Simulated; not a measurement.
# Nudged elastic band run: BFH₆N₂S

Input:

```yaml
crystal:
  periodic: [false, false, false]
  atoms:
    - { symbol: B, position_ang: [0.065832, -0.442716, -0.317979] }
    - { symbol: F, position_ang: [0.089128, -1.23293, 0.787367] }
    - { symbol: "N", position_ang: [1.27696, -0.213875, -1.012479] }
    - { symbol: H, position_ang: [2.164675, -0.536453, -0.631245] }
    - { symbol: H, position_ang: [1.372842, 0.428329, -1.796011] }
    - { symbol: "N", position_ang: [-1.198273, 0.12448, -0.69004] }
    - { symbol: H, position_ang: [-2.055545, -0.249174, -0.282248] }
    - { symbol: H, position_ang: [-1.352188, 0.581269, -1.588135] }
    - { symbol: S, position_ang: [-0.686815, 3.000615, 1.298557] }
    - { symbol: H, position_ang: [-0.979527, 1.907838, 0.513623] }
    - { symbol: H, position_ang: [-0.686689, 2.234318, 2.423289] }
basis:
  gaussian: { orbitals: def2-SVP }
hamiltonian:
  xc: pbe
neb:
  order_check: false
  images: 7
  f_tol: 0.03
  max_iterations: 60
  final_atoms:
    - { symbol: B, position_ang: [0.20180217, 0.52571231, -0.5099769] }
    - { symbol: F, position_ang: [-1.79077074, 0.41779733, 2.16152848] }
    - { symbol: "N", position_ang: [1.37431509, 0.22834113, -1.24609951] }
    - { symbol: H, position_ang: [1.49074582, -0.61795189, -1.80201764] }
    - { symbol: H, position_ang: [2.15364071, 0.87986062, -1.31443849] }
    - { symbol: "N", position_ang: [-1.01853865, -0.18423043, -0.56148416] }
    - { symbol: H, position_ang: [-1.16272917, -0.99195963, -1.16731367] }
    - { symbol: H, position_ang: [-1.66851843, -0.12740428, 0.22975953] }
    - { symbol: S, position_ang: [0.31861029, 2.01147467, 0.66687025] }
    - { symbol: H, position_ang: [-0.88478152, 2.53255995, 0.30224411] }
    - { symbol: H, position_ang: [-1.00337556, 0.92750121, 1.945627] }
  initial_path:
    images:
      - { positions_ang: [[0.065832, -0.442716, -0.317979], [0.089128, -1.23293, 0.787367], [1.27696, -0.213875, -1.012479], [2.164675, -0.536453, -0.631245], [1.372842, 0.428329, -1.796011], [-1.198273, 0.12448, -0.69004], [-2.055545, -0.249174, -0.282248], [-1.352188, 0.581269, -1.588135], [-0.686815, 3.000615, 1.298557], [-0.979527, 1.907838, 0.513623], [-0.686689, 2.234318, 2.423289]] }
      - { positions_ang: [[0.04835991, -0.33301642, -0.24133406], [0.07685804, -0.9311896, 1.00499341], [1.28701445, -0.16338076, -0.96479715], [2.06454329, -0.63549974, -0.7478422], [1.47308177, 0.5470932, -1.62201997], [-1.24026121, 0.09949222, -0.70512277], [-2.05255454, -0.38286812, -0.37281379], [-1.41925518, 0.6490674, -1.53149908], [-0.5728441, 2.76306396, 1.15207615], [-1.11799398, 2.05467993, 0.49926545], [-0.53654845, 1.93425894, 2.23379301]] }
      - { positions_ang: [[0.03088782, -0.22331685, -0.16468912], [0.06458808, -0.62944921, 1.22261981], [1.29706889, -0.11288652, -0.91711529], [1.96441158, -0.73454648, -0.8644394], [1.57332153, 0.66585741, -1.44802893], [-1.28224942, 0.07450444, -0.72020554], [-2.04956407, -0.51656225, -0.46337958], [-1.48632235, 0.7168658, -1.47486316], [-0.45887319, 2.52551292, 1.0055953], [-1.25646097, 2.20152186, 0.48490789], [-0.3864079, 1.63419988, 2.04429703]] }
      - { positions_ang: [[0.01341573, -0.11361727, -0.08804418], [0.05231812, -0.32770881, 1.44024622], [1.30712334, -0.06239228, -0.86943344], [1.86427988, -0.83359322, -0.98103661], [1.6735613, 0.78462161, -1.2740379], [-1.32423764, 0.04951666, -0.73528831], [-2.04657361, -0.65025637, -0.55394538], [-1.55338953, 0.7846642, -1.41822723], [-0.34490229, 2.28796189, 0.85911444], [-1.39492795, 2.34836378, 0.47055034], [-0.23626735, 1.33414082, 1.85480104]] }
      - { positions_ang: [[-0.00405637, -0.0039177, -0.01139924], [0.04004816, -0.02596841, 1.65787263], [1.31717778, -0.01189804, -0.82175158], [1.76414817, -0.93263996, -1.09763381], [1.77380106, 0.90338581, -1.10004687], [-1.36622585, 0.02452888, -0.75037108], [-2.04358314, -0.7839505, -0.64451117], [-1.6204567, 0.85246259, -1.36159131], [-0.23093138, 2.05041085, 0.71263359], [-1.53339493, 2.49520571, 0.45619278], [-0.0861268, 1.03408176, 1.66530506]] }
      - { positions_ang: [[0.04740827, 0.12848981, -0.13604365], [-0.41765657, 0.08497302, 1.78378659], [1.33146211, 0.04816175, -0.92783857], [1.69579758, -0.85396794, -1.27372977], [1.86876097, 0.89750451, -1.15364477], [-1.27930405, -0.02766095, -0.70314935], [-1.82336965, -0.83595278, -0.7752118], [-1.63247213, 0.60749588, -0.9637536], [-0.09354596, 2.0406768, 0.70119276], [-1.37124158, 2.50454427, 0.41770562], [-0.31543899, 1.00743663, 1.73538554]] }
      - { positions_ang: [[0.0988729, 0.26089731, -0.26068807], [-0.87536129, 0.19591446, 1.90970055], [1.34574644, 0.10822154, -1.03392555], [1.62744699, -0.77529593, -1.44982572], [1.96372089, 0.89162322, -1.20724268], [-1.19238225, -0.07985077, -0.65592762], [-1.60315615, -0.88795506, -0.90591242], [-1.64448757, 0.36252916, -0.56591589], [0.04383945, 2.03094276, 0.68975192], [-1.20908823, 2.51388283, 0.37921845], [-0.54475118, 0.98079149, 1.80546603]] }
      - { positions_ang: [[0.15033754, 0.39330481, -0.38533248], [-1.33306602, 0.3068559, 2.03561452], [1.36003076, 0.16828134, -1.14001253], [1.5590964, -0.69662391, -1.62592168], [2.0586808, 0.88574192, -1.26084058], [-1.10546045, -0.1320406, -0.60870589], [-1.38294266, -0.93995734, -1.03661305], [-1.656503, 0.11756244, -0.16807818], [0.18122487, 2.02120872, 0.67831108], [-1.04693487, 2.52322139, 0.34073128], [-0.77406337, 0.95414635, 1.87554651]] }
      - { positions_ang: [[0.20180217, 0.52571231, -0.5099769], [-1.79077074, 0.41779733, 2.16152848], [1.37431509, 0.22834113, -1.24609951], [1.49074582, -0.61795189, -1.80201764], [2.15364071, 0.87986062, -1.31443849], [-1.01853865, -0.18423043, -0.56148416], [-1.16272917, -0.99195963, -1.16731367], [-1.66851843, -0.12740428, 0.22975953], [0.31861029, 2.01147467, 0.66687025], [-0.88478152, 2.53255995, 0.30224411], [-1.00337556, 0.92750121, 1.945627]] }
```

Command:

```bash
$ dft run input.yaml --threads 2 --pin off --max-ram 3072MiB --backend cpu --events-out ev --progress --plain --runs-dir out
```

Output, in part (warnings, iteration lines):

```
NEB end point (image 0): max|allowed force component| = 1.093e-2 eV/Å (the criterion of neb.relax_end_points is 1.000e-2)
NEB end point (image 8): max|allowed force component| = 2.683e-2 eV/Å (the criterion of neb.relax_end_points is 1.000e-2)
NEB iter   1: max|band force component| = 4.762e1 eV/Å  barrier→ = 11.7383 eV  barrier← = 11.0499 eV  Δτ_max = 0.2000 Å  (264 SCF iters)
NEB iter   2: max|band force component| = 1.040e1 eV/Å  barrier→ = 2.6776 eV  barrier← = 1.9892 eV  Δτ_max = 0.2000 Å  (233 SCF iters)
NEB iter   3: max|band force component| = 6.713e0 eV/Å  barrier→ = 2.1976 eV  barrier← = 1.5092 eV  Δτ_max = 0.2000 Å  (226 SCF iters)
NEB iter   4: max|band force component| = 1.931e0 eV/Å  barrier→ = 1.9787 eV  barrier← = 1.2903 eV  Δτ_max = 0.2000 Å  (230 SCF iters)
NEB iter   5: max|band force component| = 1.096e0 eV/Å  barrier→ = 1.8232 eV  barrier← = 1.1348 eV  Δτ_max = 0.1966 Å  (232 SCF iters)
NEB iter   6: max|band force component| = 1.568e0 eV/Å  barrier→ = 1.8187 eV  barrier← = 1.1303 eV  Δτ_max = 0.1005 Å  (222 SCF iters)
NEB iter   7: max|band force component| = 7.282e-1 eV/Å  barrier→ = 1.7829 eV  barrier← = 1.0945 eV  Δτ_max = 0.1997 Å  (204 SCF iters)
NEB iter   8: max|band force component| = 6.325e-1 eV/Å  barrier→ = 1.6843 eV  barrier← = 0.9958 eV  Δτ_max = 0.1995 Å  (207 SCF iters)
NEB iter   9: max|band force component| = 9.946e-1 eV/Å  barrier→ = 1.5196 eV  barrier← = 0.8311 eV  Δτ_max = 0.1027 Å  (230 SCF iters)
NEB iter  10: max|band force component| = 1.390e0 eV/Å  barrier→ = 1.2442 eV  barrier← = 0.5558 eV  Δτ_max = 0.0500 Å  (208 SCF iters)
NEB iter  11: max|band force component| = 1.244e0 eV/Å  barrier→ = 1.2146 eV  barrier← = 0.5262 eV  Δτ_max = 0.0500 Å  (202 SCF iters)
NEB iter  12: max|band force component| = 1.134e0 eV/Å  barrier→ = 1.1790 eV  barrier← = 0.4906 eV  Δτ_max = 0.1007 Å  (201 SCF iters)
NEB iter  13: max|band force component| = 6.492e-1 eV/Å  barrier→ = 1.1988 eV  barrier← = 0.5104 eV  Δτ_max = 0.1947 Å  (202 SCF iters)
NEB iter  14: max|band force component| = 1.351e0 eV/Å  barrier→ = 1.3014 eV  barrier← = 0.6130 eV  Δτ_max = 0.1005 Å  (210 SCF iters)
NEB iter  15: max|band force component| = 3.981e-1 eV/Å  barrier→ = 1.3056 eV  barrier← = 0.6172 eV  CI = image 5  Δτ_max = 0.1987 Å  (202 SCF iters)
NEB iter  16: max|band force component| = 4.449e-1 eV/Å  barrier→ = 1.2683 eV  barrier← = 0.5799 eV  CI = image 5  Δτ_max = 0.1010 Å  (212 SCF iters)
NEB iter  17: max|band force component| = 3.018e-1 eV/Å  barrier→ = 1.2028 eV  barrier← = 0.5144 eV  CI = image 5  Δτ_max = 0.1000 Å  (205 SCF iters)
NEB iter  18: max|band force component| = 3.248e-1 eV/Å  barrier→ = 1.1746 eV  barrier← = 0.4862 eV  CI = image 5  Δτ_max = 0.0502 Å  (204 SCF iters)
NEB iter  19: max|band force component| = 3.841e-1 eV/Å  barrier→ = 1.1713 eV  barrier← = 0.4828 eV  CI = image 5  Δτ_max = 0.0499 Å  (204 SCF iters)
NEB iter  20: max|band force component| = 4.347e-1 eV/Å  barrier→ = 1.1673 eV  barrier← = 0.4789 eV  CI = image 5  Δτ_max = 0.0996 Å  (203 SCF iters)
NEB iter  21: max|band force component| = 5.253e-1 eV/Å  barrier→ = 1.1545 eV  barrier← = 0.4661 eV  CI = image 5  Δτ_max = 0.1993 Å  (201 SCF iters)
NEB iter  22: max|band force component| = 7.328e-1 eV/Å  barrier→ = 1.1208 eV  barrier← = 0.4324 eV  CI = image 5  Δτ_max = 0.1948 Å  (204 SCF iters)
NEB iter  23: max|band force component| = 1.009e0 eV/Å  barrier→ = 1.1287 eV  barrier← = 0.4403 eV  CI = image 6  Δτ_max = 0.1945 Å  (203 SCF iters)
NEB iter  24: max|band force component| = 9.402e-1 eV/Å  barrier→ = 1.1644 eV  barrier← = 0.4760 eV  CI = image 6  Δτ_max = 0.1966 Å  (208 SCF iters)
NEB iter  25: max|band force component| = 8.438e-1 eV/Å  barrier→ = 1.2092 eV  barrier← = 0.5208 eV  CI = image 6  Δτ_max = 0.1923 Å  (206 SCF iters)
NEB iter  26: max|band force component| = 9.514e-1 eV/Å  barrier→ = 1.2001 eV  barrier← = 0.5117 eV  CI = image 6  Δτ_max = 0.1008 Å  (212 SCF iters)
NEB iter  27: max|band force component| = 7.992e-1 eV/Å  barrier→ = 1.1634 eV  barrier← = 0.4749 eV  CI = image 6  Δτ_max = 0.1994 Å  (201 SCF iters)
NEB iter  28: max|band force component| = 1.270e0 eV/Å  barrier→ = 1.1309 eV  barrier← = 0.4425 eV  CI = image 6  Δτ_max = 0.1006 Å  (217 SCF iters)
NEB iter  29: max|band force component| = 1.756e-1 eV/Å  barrier→ = 1.1196 eV  barrier← = 0.4312 eV  CI = image 6  Δτ_max = 0.1954 Å  (202 SCF iters)
NEB iter  30: max|band force component| = 2.065e-1 eV/Å  barrier→ = 1.1251 eV  barrier← = 0.4367 eV  CI = image 6  Δτ_max = 0.0994 Å  (198 SCF iters)
NEB iter  31: max|band force component| = 1.652e-1 eV/Å  barrier→ = 1.1170 eV  barrier← = 0.4286 eV  CI = image 6  Δτ_max = 0.1010 Å  (203 SCF iters)
NEB iter  32: max|band force component| = 3.453e-1 eV/Å  barrier→ = 1.1145 eV  barrier← = 0.4260 eV  CI = image 6  Δτ_max = 0.0500 Å  (203 SCF iters)
NEB iter  33: max|band force component| = 1.147e-1 eV/Å  barrier→ = 1.1145 eV  barrier← = 0.4261 eV  CI = image 6  Δτ_max = 0.0918 Å  (204 SCF iters)
NEB iter  34: max|band force component| = 1.130e-1 eV/Å  barrier→ = 1.1143 eV  barrier← = 0.4259 eV  CI = image 6  Δτ_max = 0.0979 Å  (197 SCF iters)
NEB iter  35: max|band force component| = 2.408e-1 eV/Å  barrier→ = 1.1133 eV  barrier← = 0.4249 eV  CI = image 6  Δτ_max = 0.0502 Å  (199 SCF iters)
NEB iter  36: max|band force component| = 9.057e-2 eV/Å  barrier→ = 1.1128 eV  barrier← = 0.4244 eV  CI = image 6  Δτ_max = 0.0982 Å  (195 SCF iters)
NEB iter  37: max|band force component| = 1.007e-1 eV/Å  barrier→ = 1.1128 eV  barrier← = 0.4244 eV  CI = image 6  Δτ_max = 0.0494 Å  (204 SCF iters)
NEB iter  38: max|band force component| = 1.739e-1 eV/Å  barrier→ = 1.1129 eV  barrier← = 0.4244 eV  CI = image 6  Δτ_max = 0.0251 Å  (206 SCF iters)
NEB iter  39: max|band force component| = 1.218e-1 eV/Å  barrier→ = 1.1128 eV  barrier← = 0.4243 eV  CI = image 6  Δτ_max = 0.0247 Å  (201 SCF iters)
NEB iter  40: max|band force component| = 1.076e-1 eV/Å  barrier→ = 1.1127 eV  barrier← = 0.4243 eV  CI = image 6  Δτ_max = 0.0247 Å  (192 SCF iters)
NEB iter  41: max|band force component| = 7.224e-2 eV/Å  barrier→ = 1.1127 eV  barrier← = 0.4243 eV  CI = image 6  Δτ_max = 0.0247 Å  (191 SCF iters)
NEB iter  42: max|band force component| = 6.523e-2 eV/Å  barrier→ = 1.1127 eV  barrier← = 0.4243 eV  CI = image 6  Δτ_max = 0.0247 Å  (191 SCF iters)
NEB iter  43: max|band force component| = 7.594e-2 eV/Å  barrier→ = 1.1127 eV  barrier← = 0.4243 eV  CI = image 6  Δτ_max = 0.0123 Å  (193 SCF iters)
NEB iter  44: max|band force component| = 6.927e-2 eV/Å  barrier→ = 1.1127 eV  barrier← = 0.4243 eV  CI = image 6  Δτ_max = 0.0123 Å  (185 SCF iters)
NEB iter  45: max|band force component| = 6.210e-2 eV/Å  barrier→ = 1.1127 eV  barrier← = 0.4243 eV  CI = image 6  Δτ_max = 0.0123 Å  (187 SCF iters)
NEB iter  46: max|band force component| = 7.001e-2 eV/Å  barrier→ = 1.1127 eV  barrier← = 0.4243 eV  CI = image 6  Δτ_max = 0.0062 Å  (184 SCF iters)
NEB iter  47: max|band force component| = 6.764e-2 eV/Å  barrier→ = 1.1127 eV  barrier← = 0.4243 eV  CI = image 6  Δτ_max = 0.0062 Å  (164 SCF iters)
NEB iter  48: max|band force component| = 5.268e-2 eV/Å  barrier→ = 1.1127 eV  barrier← = 0.4243 eV  CI = image 6  Δτ_max = 0.0062 Å  (170 SCF iters)
NEB iter  49: max|band force component| = 4.804e-2 eV/Å  barrier→ = 1.1127 eV  barrier← = 0.4243 eV  CI = image 6  Δτ_max = 0.0062 Å  (163 SCF iters)
NEB iter  50: max|band force component| = 4.960e-2 eV/Å  barrier→ = 1.1127 eV  barrier← = 0.4243 eV  CI = image 6  Δτ_max = 0.0062 Å  (168 SCF iters)
NEB iter  51: max|band force component| = 5.135e-2 eV/Å  barrier→ = 1.1127 eV  barrier← = 0.4243 eV  CI = image 6  Δτ_max = 0.0123 Å  (164 SCF iters)
NEB iter  52: max|band force component| = 4.373e-2 eV/Å  barrier→ = 1.1127 eV  barrier← = 0.4243 eV  CI = image 6  Δτ_max = 0.0247 Å  (182 SCF iters)
NEB iter  53: max|band force component| = 4.332e-2 eV/Å  barrier→ = 1.1127 eV  barrier← = 0.4243 eV  CI = image 6  Δτ_max = 0.0247 Å  (193 SCF iters)
NEB iter  54: max|band force component| = 4.655e-2 eV/Å  barrier→ = 1.1127 eV  barrier← = 0.4243 eV  CI = image 6  Δτ_max = 0.0123 Å  (191 SCF iters)
NEB iter  55: max|band force component| = 4.326e-2 eV/Å  barrier→ = 1.1127 eV  barrier← = 0.4243 eV  CI = image 6  Δτ_max = 0.0062 Å  (196 SCF iters)
NEB iter  56: max|band force component| = 3.848e-2 eV/Å  barrier→ = 1.1127 eV  barrier← = 0.4243 eV  CI = image 6  Δτ_max = 0.0062 Å  (181 SCF iters)
NEB iter  57: max|band force component| = 3.558e-2 eV/Å  barrier→ = 1.1127 eV  barrier← = 0.4243 eV  CI = image 6  Δτ_max = 0.0062 Å  (170 SCF iters)
NEB iter  58: max|band force component| = 3.424e-2 eV/Å  barrier→ = 1.1127 eV  barrier← = 0.4243 eV  CI = image 6  Δτ_max = 0.0123 Å  (169 SCF iters)
NEB iter  59: max|band force component| = 3.829e-2 eV/Å  barrier→ = 1.1127 eV  barrier← = 0.4243 eV  CI = image 6  Δτ_max = 0.0062 Å  (188 SCF iters)
NEB iter  60: max|band force component| = 3.766e-2 eV/Å  barrier→ = 1.1127 eV  barrier← = 0.4243 eV  CI = image 6  Δτ_max = 0.0062 Å  (172 SCF iters)
Error: NEB band did not converge after 60 iterations: max|band force component| = 3.77e-2 eV/Å (threshold 3.0e-2); raise `neb.max_iterations` in a new run, which can start from the last band evaluated (`neb.initial_path`, with `crystal.atoms` and `neb.final_atoms` set to its first and last images), …
```

It did not converge within its limit. The band didn't meet its force threshold, so its energies are provisional: the largest band force was still 0.04 eV/Å, and over the last iterations the top stayed at 1.11 eV. Neighbouring images lie up to 2.1 Å apart, so the band is torn or far too coarse. The orbitals stay closed-shell, which can raise the energy where a bond breaks towards radicals; this wasn't checked here.

Final band (atoms are numbered from 1 in the order of the input):

```csv
image,path coordinate (Å),energy (eV),B1–F2 (Å),S9–H11 (Å),B1–S9 (Å)
0,0.00,0.00,1.36,1.36,3.88
1,2.06,0.05,1.37,1.36,3.64
2,4.13,0.37,1.37,1.36,3.90
3,6.19,0.05,1.37,1.36,3.84
4,8.25,0.50,1.41,1.38,2.99
5,10.31,0.80,3.02,2.16,1.88
6,12.37,1.11,2.93,2.16,1.90
7,14.20,0.78,3.02,2.16,1.88
8,16.04,0.69,3.33,2.13,1.90
```

The run took 12 min on 2 threads of Arm Neoverse V1, with other jobs on the host, peak memory 0.14 GiB.
